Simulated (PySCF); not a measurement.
F$_{2}$Si, charge +1, doublet, at a GFN2-xTB geometry (a state made from the parent by changing its charge; the spin is typed, not shown lowest); R2SCAN/6-311G** run with PySCF.

A correct input:

PySCF was given this input:
```python
from pyscf import gto, scf, dft

mol = gto.M(
    atom='''
F    -1.315517   -0.404628    0.010450
Si   -0.017402    0.449927    0.037357
F     1.342587   -0.295259   -0.068561
''',
    basis='6-311g**',
    charge=1,
    spin=1,
    verbose=4,
)

mf = dft.UKS(mol)
mf.xc = 'r2scan'
mf.kernel()
mf.analyze()
```

It converges to -488.82421 Eh.

Edit:
```diff
     charge=1,
-    spin=1,
 )
```

Task: What happens when this is run?

Result: spin was left out for an open shell. The program stops before any SCF cycle: `RuntimeError: Electron number 31 and spin 0 are not consistent`.

Edit:
```diff
 mf.xc = 'r2scan'
+mf.max_cycle = 2
 mf.kernel()
```

Task: What does the program do after this edit?

Result: max_cycle is too small for the SCF. The run doesn't converge: `SCF not converged.`.

Edit:
```diff
     basis='6-311g**',
-    charge=1,
+    charge=2,
     spin=1,
```

Task: What happens when this is run?

Result: The charge was typed as 2. The program stops before any SCF cycle: `RuntimeError: Electron number 30 and spin 1 are not consistent`.
